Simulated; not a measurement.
Reactions of `CO[SiH2]CCl`.

Calculated with an electronic-structure code (gas phase, PBE0-D4/def2-TZVP geometries, no zero-point term in ΔE). CCSD(T)/CBS adds triple-zeta CCSD(T) − MP2 to the extrapolated MP2 energy (def2 sets, frozen cores). This one scheme is used for every species. Functionals use def2-TZVPP. B3LYP here is the variant with VWN-RPA as its local correlation; programs differ in this. For Se outer-core shells are correlated without core-valence functions, which leaves a few kJ/mol of doubt a bond. Scalar relativity is left out up to krypton. Each species was taken in one conformer, which may not be the lowest.

| reaction | PBE0-D4 (kcal/mol) | B3LYP-D4 (kcal/mol) | MP2/CBS(def2) (kcal/mol) |
| --- | --- | --- | --- |
| `CO[SiH2]CCl` + `[SiH3]C[SiH2][SeH]` → `ClC[SiH2][SeH]` + `CO[SiH2]C[SiH3]` | -0.2 | 0.1 | 0.0 |
| `CO[SiH2]CCl` + H–F → `CO[SiH3]` + `FCCl` | 18.8 | 17.5 | 23.5 |
| `CO[SiH2]CCl` + H₂O → `O[SiH2]CCl` + CH₃OH | -0.2 | 0.4 | 0.8 |
| `CO[SiH2]CCl` + H₂S → `CO[SiH2]S` + `CCl` | -16.3 | -15.3 | -16.3 |

Problem. Give the CCSD(T)/CBS values in the same order. (Estimate.)

Solution. The program gave: -0.1, 21.1, 0.5, -15.5 kcal/mol.

Largest T1 diagnostic: 0.011, for `CO[SiH2]S`.

Wall-clock times of runs on species here: PBE0-D4/def2-TZVP vibrational analysis (11 runs), 0.8 s to 2.7 min each. They ran on 2 to 4 threads of various AMD EPYC, Arm Neoverse and Intel Xeon processors (where recorded), plus one NVIDIA H100 GPU for one of the runs. Some shared hosts and GPUs; development build.
